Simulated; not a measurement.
input.yaml

```yaml
crystal:
  periodic: [false, false, false]
  atoms:
    - { symbol: B, position_ang: [-0.626306, -0.533351, 0.050607] }
    - { symbol: Cl, position_ang: [-1.735628, 0.92741, -0.460411] }
    - { symbol: O, position_ang: [0.382605, -0.839676, -0.906294] }
    - { symbol: O, position_ang: [-1.315139, -1.627246, 0.556729] }
    - { symbol: H, position_ang: [0.840279, 0.839318, 0.746148] }
    - { symbol: O, position_ang: [0.254602, 0.156939, 1.24472] }
    - { symbol: H, position_ang: [0.650621, 2.101798, -0.730403] }
    - { symbol: O, position_ang: [1.446418, 1.606674, -0.466319] }
    - { symbol: H, position_ang: [0.067749, -1.507363, -1.527107] }
    - { symbol: H, position_ang: [-2.174436, -1.379939, 0.916152] }
    - { symbol: H, position_ang: [0.844408, -0.535854, 1.585381] }
    - { symbol: H, position_ang: [1.364827, 0.791389, -1.009203] }
basis:
  gaussian: { orbitals: def2-SVP }
hamiltonian:
  xc: b3lyp
  dispersion: d4
neb:
  order_check: false
  images: 9
  f_tol: 0.03
  max_iterations: 58
  final_atoms:
    - { symbol: B, position_ang: [-0.0902469, -1.2587433, 0.03712145] }
    - { symbol: Cl, position_ang: [-0.1749144, 1.61753793, -2.22855208] }
    - { symbol: O, position_ang: [-0.0200378, -2.42994209, -0.65577894] }
    - { symbol: O, position_ang: [-1.26952029, -0.74473233, 0.46143786] }
    - { symbol: H, position_ang: [0.68932709, 1.06666676, 0.80959662] }
    - { symbol: O, position_ang: [1.09916948, -0.59792048, 0.32599866] }
    - { symbol: H, position_ang: [-0.19709622, 1.83764416, -0.93338562] }
    - { symbol: O, position_ang: [-0.04667314, 1.71768812, 0.86266535] }
    - { symbol: H, position_ang: [-0.89781671, -2.78160913, -0.85103525] }
    - { symbol: H, position_ang: [-1.17729828, 0.15427867, 0.82208442] }
    - { symbol: H, position_ang: [1.85773034, -1.00861852, -0.10759905] }
    - { symbol: H, position_ang: [0.22737682, 2.42784921, 1.45744657] }
  initial_path:
    images:
      - { positions_ang: [[-0.626306, -0.533351, 0.050607], [-1.735628, 0.92741, -0.460411], [0.382605, -0.839676, -0.906294], [-1.315139, -1.627246, 0.556729], [0.840279, 0.839318, 0.746148], [0.254602, 0.156939, 1.24472], [0.650621, 2.101798, -0.730403], [1.446418, 1.606674, -0.466319], [0.067749, -1.507363, -1.527107], [-2.174436, -1.379939, 0.916152], [0.844408, -0.535854, 1.585381], [1.364827, 0.791389, -1.009203]] }
      - { positions_ang: [[-0.60408642, -0.62484364, 0.00847439], [-1.52442666, 0.87393392, -0.6816342], [0.29812563, -1.07827957, -0.90095837], [-1.38496051, -1.50421052, 0.55259183], [0.83425796, 0.85426955, 0.74968325], [0.36736569, 0.05331891, 1.15073174], [0.51514385, 2.05155066, -0.67624819], [1.29848246, 1.7181804, -0.26736889], [-0.08292833, -1.74846365, -1.43429037], [-2.10895913, -1.15703302, 0.95313234], [0.99380966, -0.56140801, 1.3273863], [1.3981758, 1.12308396, -0.78149983]] }
      - { positions_ang: [[-0.58186683, -0.71633628, -0.03365821], [-1.31322532, 0.82045785, -0.90285741], [0.21364626, -1.31688314, -0.89562274], [-1.45478201, -1.38117504, 0.54845467], [0.82823691, 0.8692211, 0.7532185], [0.48012938, -0.05030118, 1.05674347], [0.37966671, 2.00130333, -0.62209337], [1.15054691, 1.82968681, -0.06841877], [-0.23360567, -1.9895643, -1.34147375], [-2.04348227, -0.93412703, 0.99011267], [1.14321133, -0.58696203, 1.0693916], [1.4315246, 1.45477891, -0.55379666]] }
      - { positions_ang: [[-0.55964725, -0.80782892, -0.07579082], [-1.10202398, 0.76698177, -1.12408061], [0.12916689, -1.5554867, -0.89028711], [-1.52460352, -1.25813956, 0.5443175], [0.82221587, 0.88417265, 0.75675375], [0.59289308, -0.15392127, 0.96275521], [0.24418956, 1.95105599, -0.56793856], [1.00261137, 1.94119321, 0.13053134], [-0.384283, -2.23066496, -1.24865712], [-1.9780054, -0.71122105, 1.02709301], [1.29261299, -0.61251604, 0.8113969], [1.4648734, 1.78647387, -0.32609349]] }
      - { positions_ang: [[-0.53742767, -0.89932156, -0.11792343], [-0.89082264, 0.71350569, -1.34530381], [0.04468753, -1.79409027, -0.88495148], [-1.59442503, -1.13510408, 0.54018034], [0.81619482, 0.89912421, 0.760289], [0.70565677, -0.25754136, 0.86876695], [0.10871242, 1.90080866, -0.51378374], [0.85467582, 2.05269962, 0.32948145], [-0.53496034, -2.47176561, -1.1558405], [-1.91252853, -0.48831506, 1.06407335], [1.44201466, -0.63807005, 0.5534022], [1.4982222, 2.11816882, -0.09839032]] }
      - { positions_ang: [[-0.51520809, -0.9908142, -0.16005603], [-0.6796213, 0.66002961, -1.56652702], [-0.03979184, -2.03269384, -0.87961585], [-1.66424654, -1.01206861, 0.53604317], [0.81017378, 0.91407576, 0.76382425], [0.81842046, -0.36116145, 0.77477868], [-0.02676473, 1.85056132, -0.45962893], [0.70674028, 2.16420602, 0.52843157], [-0.68563767, -2.71286626, -1.06302387], [-1.84705167, -0.26540908, 1.10105368], [1.59141632, -0.66362407, 0.29540749], [1.531571, 2.44986378, 0.12931285]] }
      - { positions_ang: [[-0.43021585, -1.04440002, -0.12062053], [-0.57867992, 0.85153128, -1.69893203], [-0.03584103, -2.11214349, -0.83484847], [-1.58530129, -0.95860135, 0.52112211], [0.78600444, 0.94459396, 0.77297873], [0.87457026, -0.40851325, 0.68502268], [-0.06083103, 1.84797789, -0.55438027], [0.5560576, 2.07490244, 0.59527832], [-0.72807348, -2.72661483, -1.02062615], [-1.71310099, -0.18147153, 1.04525983], [1.64467913, -0.73262296, 0.21480618], [1.27073216, 2.44546087, 0.39493959]] }
      - { positions_ang: [[-0.34522361, -1.09798584, -0.08118504], [-0.47773854, 1.04303294, -1.83133704], [-0.03189023, -2.19159314, -0.79008109], [-1.50635604, -0.9051341, 0.50620105], [0.7618351, 0.97511216, 0.7821332], [0.93072007, -0.45586506, 0.59526668], [-0.09489733, 1.84539446, -0.64913161], [0.40537491, 1.98559886, 0.66212508], [-0.77050929, -2.74036341, -0.97822842], [-1.57915031, -0.09753398, 0.98946598], [1.69794193, -0.80162185, 0.13420488], [1.00989332, 2.44105795, 0.66056634]] }
      - { positions_ang: [[-0.26023138, -1.15157166, -0.04174954], [-0.37679716, 1.2345346, -1.96374205], [-0.02793942, -2.27104279, -0.7453137], [-1.42741079, -0.85166684, 0.49127999], [0.73766577, 1.00563036, 0.79128767], [0.98686987, -0.50321686, 0.50551067], [-0.12896362, 1.84281102, -0.74388295], [0.25469223, 1.89629528, 0.72897184], [-0.81294509, -2.75411198, -0.9358307], [-1.44519964, -0.01359643, 0.93367213], [1.75120474, -0.87062074, 0.05360357], [0.74905449, 2.43665504, 0.92619308]] }
      - { positions_ang: [[-0.17523914, -1.20515748, -0.00231405], [-0.27585578, 1.42603627, -2.09614707], [-0.02398861, -2.35049244, -0.70054632], [-1.34846554, -0.79819958, 0.47635892], [0.71349643, 1.03614856, 0.80044215], [1.04301968, -0.55056867, 0.41575467], [-0.16302992, 1.84022759, -0.83863429], [0.10400955, 1.8069917, 0.7958186], [-0.8553809, -2.76786056, -0.89343297], [-1.31124896, 0.07034112, 0.87787828], [1.80446754, -0.93961963, -0.02699774], [0.48821565, 2.43225212, 1.19181983]] }
      - { positions_ang: [[-0.0902469, -1.2587433, 0.03712145], [-0.1749144, 1.61753793, -2.22855208], [-0.0200378, -2.42994209, -0.65577894], [-1.26952029, -0.74473233, 0.46143786], [0.68932709, 1.06666676, 0.80959662], [1.09916948, -0.59792048, 0.32599866], [-0.19709622, 1.83764416, -0.93338562], [-0.04667314, 1.71768812, 0.86266535], [-0.89781671, -2.78160913, -0.85103525], [-1.17729828, 0.15427867, 0.82208442], [1.85773034, -1.00861852, -0.10759905], [0.22737682, 2.42784921, 1.45744657]] }
```

Run as:

```bash
$ dft run input.yaml --threads 2 --pin off --max-ram 3072MiB --backend cpu --events-out ev --progress --plain --runs-dir out
```

Hardware: 2 threads of AMD EPYC 7R43 64-Core Processor (Zen 3), on a shared host.

Question: Roughly how long does this run take, and how much memory?

Answer: 16 min, with a peak of 0.31 GiB, for 34 band iterations.
